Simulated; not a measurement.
Reactions of C2H6GeO, SMILES `[CH3][GeH2][CH]=O`.

Computed with an electronic-structure code on PBE0-D4/def2-TZVP structures; ΔE is electronic, products minus reactants. CCSD(T)/CBS adds triple-zeta CCSD(T) − MP2 to the extrapolated MP2 energy (def2 sets, frozen cores). This one scheme is used for every species, atoms too. Functionals use def2-TZVPP. Open shells (•) are unrestricted, without spin–orbit coupling. Spin–orbit coupling would lower the free atoms: a little for C, O; clearly for Ge. Elements past krypton have def2 core potentials. Bonds to Br, Ge, Se, Te are less sure, by a few kJ/mol each and by 10 to 20 or more in all where they break to atoms, as the def2 sets lack core-valence functions. Scalar relativity is left out up to krypton. One conformer a species, not always the lowest.

| reaction | CCSD(T)/CBS(def2) (kcal/mol) |
| --- | --- |
| `[CH3][GeH2][CH]=O` + `C=[C]([GeH3])[TeH]` → `[CH3][GeH2][TeH]` + `C=[C]([GeH3])C=O` | -31.1 |
| `[CH3][GeH2][CH]=O` + `CCCBr` → `[CH3][GeH2][CH2]Br` + `CCC=O` | -7.3 |
| `[CH3][GeH2][CH]=O` + HCl → `O=[CH][GeH2][Cl]` + CH₄ | ? |
| `[CH3][GeH2][CH]=O` + `[AlH2][BH][GeH3]` → `[CH3][GeH2][BH][AlH2]` + `O=[CH][GeH3]` | 1.8 |
| `[CH3][GeH2][CH]=O` + `F[SiH2][CH2][AlH2]` → `[CH3][GeH2][CH2][AlH2]` + `O=C[SiH2]F` | ? |
| `[CH3][GeH2][CH]=O` → 2 C• + Ge• + 6 H• + O• | 855.2 |
| `[CH3][GeH2][CH]=O` + H₂Se → `O=[CH][GeH2][SeH]` + CH₄ | -17.9 |
| `[CH3][GeH2][CH]=O` → `CC=O` + `[GeH2]` | 34.9 |
| `[CH3][GeH2][CH]=O` + NH₃ → `[NH2][GeH2][CH]=O` + CH₄ | -3.0 |
| `[CH3][GeH2][CH]=O` + `C#C[SeH]` → `O=[CH][GeH2][SeH]` + `C#CC` | ? |

Fill in the missing values. (Estimate.)

Computed: `[CH3][GeH2][CH]=O` + HCl → `O=[CH][GeH2][Cl]` + CH₄: -20.2 kcal/mol; `[CH3][GeH2][CH]=O` + `F[SiH2][CH2][AlH2]` → `[CH3][GeH2][CH2][AlH2]` + `O=C[SiH2]F`: +5.9 kcal/mol; `[CH3][GeH2][CH]=O` + `C#C[SeH]` → `O=[CH][GeH2][SeH]` + `C#CC`: -21.9 kcal/mol.

Largest T1 diagnostic: 0.014, for `O=C[SiH2]F`.

Wall times of runs on species here (2 to 13 atoms): PBE0-D4/def2-TZVPP single point (24 runs), 0.2 to 7.5 s each on 2 to 4 threads; PBE0-D4/def2-TZVP relaxation (24 runs), 0.65 s to 3.4 min each on 2 to 4 threads, plus one NVIDIA H100 GPU for one of the runs; PBE0-D4/def2-TZVP vibrational analysis (15 runs), 1.5 s to 2.9 min each on 2 to 4 threads; CCSD(T)/def2-TZVPP single point (24 runs), 0.25 s to 5.1 min each on 2 to 4 threads, plus one NVIDIA H100 GPU for one of the runs. They ran on various AMD EPYC, Arm Neoverse and Intel Xeon processors (where recorded). Some hosts and some GPUs were shared, and the program was a development build.
